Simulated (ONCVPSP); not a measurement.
## LDA (Perdew-Zunger) ONCV dataset for H (Z = 1), scalar-relativistic all-electron reference.

ONCVPSP 4.0.1 was run on this input:

```
# ATOM AND REFERENCE CONFIGURATION
# atsym  z   nc   nv     iexc    psfile
  H 1.00    0    1        3      upf
#
#   n    l    f
    1    0    1.00
#
# PSEUDOPOTENTIAL AND OPTIMIZATION
# lmax
    1
#
#   l,   rc,      ep,       ncon, nbas, qcut
    0    1.35    0.00    3    6    5.30
    1    1.40    0.17    5    8    4.90
#
# LOCAL POTENTIAL
# lloc, lpopt,  rc(5),   dvloc0
    4    4    1.00    0.00
#
# VANDERBILT-KLEINMAN-BYLANDER PROJECTORs
# l, nproj, debl
    0    1    1.60
    1    2    3.50
#
# MODEL CORE CHARGE
# icmod, fcfact, rcfact
    0    0.00    0.00
#
# LOG DERIVATIVE ANALYSIS
# epsh1, epsh2, depsh
   -2.00    5.00    0.02
#
# OUTPUT GRID
# rlmax, drl
    6.00    0.01
#
# TEST CONFIGURATIONS
# ncnf
    1
# nvcnf
#   n    l    f
    1
    1    0    0.50
#
```

Command:

```bash
oncvpsp.x < H.dat > H.out
```

Resulting log (shortened: citation, most of the input echo, consistency checks and plot data are left out):

```
ONCVPSP  (Optimized Norm-Conservinng Vanderbilt PSeudopotential)
scalar-relativistic version 4.0.1

#   n    l    f        energy (Ha)
    1    0    1.00    -2.3366417E-01

Reference configufation results
  iterations    20
  all-electron total energy (Ha)   -4.45898895D-01

Begin loop to  construct optimized pseudo wave functions
and semi-local pseudopoentials for all angular momenta

Calculating optimized projector #   1

 for l=   0

    Fraction of norm inside rc  0.447746
    Optimizing pswf for qcut=   5.30 a_B^-1,  ecut=  14.02 Ha
    Residual kinetic energy error=  1.40D-04 Ha

    Energy error per electron        Cutoff
         Ha          eV             Ha
         0.01000     0.27211        5.93
         0.00100     0.02721       10.38
         0.00010     0.00272       15.06
         0.00001     0.00027       50.16

   Wellstate for l =  1  n =  2
     eigenvalue =   0.1700
     asymptotic potential =   0.6700
     half-point radius =  6.0988

   Wellstate for l =  1  n =  4
     eigenvalue =   3.6700
     asymptotic potential =   4.1700
     half-point radius =  3.0393

Calculating optimized projector #   1

 for l=   1

    Fraction of norm inside rc  0.033776
    Optimizing pswf for qcut=   4.90 a_B^-1,  ecut=  12.01 Ha
    Residual kinetic energy error=  1.20D-05 Ha

    Energy error per electron        Cutoff
         Ha          eV             Ha
         0.01000     0.27211        0.98
         0.00100     0.02721        2.75
         0.00010     0.00272        6.75
         0.00001     0.00027       12.57

Calculating optimized projector #   2

 for l=   1

    Fraction of norm inside rc  0.140316
    Optimizing pswf for qcut=   4.90 a_B^-1,  ecut=  12.01 Ha
    Residual kinetic energy error=  1.21D-03 Ha

    Energy error per electron        Cutoff
         Ha          eV             Ha
         0.01000     0.27211        7.42
         0.00100     0.02721       13.15
         0.00010     0.00272       19.97
         0.00001     0.00027       46.76

Construct Vanderbilt / Kleinmman-Bylander projectors

B matrix Hermiticity error, ll=   1
   1   2   -2.6454E-05

  Orthonormal projector coefficients -9.8968E-01 -3.2529E-01

Pseudoatom total energy   -0.444952

Diagnostic tests using Vanderbilt-Kleinman-Bylander pseudopotentials
  1 or more projectors used as specified by nproj input data

   l    rcore       rmatch      e in        delta e   norm test  slope test

   0   1.3524621   1.3935258  -0.2336642  -0.0000167   0.9999873   0.9998174

   1   1.4018870   1.4444513   0.1700000  -0.0000002   1.0000225   1.0000225
   1   1.4018870   1.4444513   3.6700000  -0.0000130   1.0001366   1.0001366

 Testing for bound ghosts
   n   l    E NL Schr. Eq   E Basis Diag.   E Cutoff

   1   0       -0.233681       -0.209153     41.48

 Testing for highly-localized positive-energy ghosts
       l    <radius>/rc     E Basis Diag.   E Cutoff

Test configuration 0

   n   l     f        eae           eps        diff
   1   0  1.0000   -0.23366417   -0.23368088   -1.67D-05

    Total energies and differences
      AE_ref= -4.45898895D-01  AE_tst= -4.45898895D-01  dif=  0.00D+00
      PS_ref= -4.44952338D-01  PS_tst= -4.44952338D-01  dif= -2.22D-16
      PSP excitation error=  2.22D-16

Test configuration 1

   n   l     f        eae           eps        diff
   1   0  0.5000   -0.45334714   -0.45253938    8.08D-04

    Total energies and differences
      AE_ref= -4.45898895D-01  AE_tst= -2.75206360D-01  dif=  1.71D-01
      PS_ref= -4.44952338D-01  PS_tst= -2.74405531D-01  dif=  1.71D-01
      PSP excitation error=  1.46D-04
```

The run took about 0.81 s on one core of a shared server CPU.
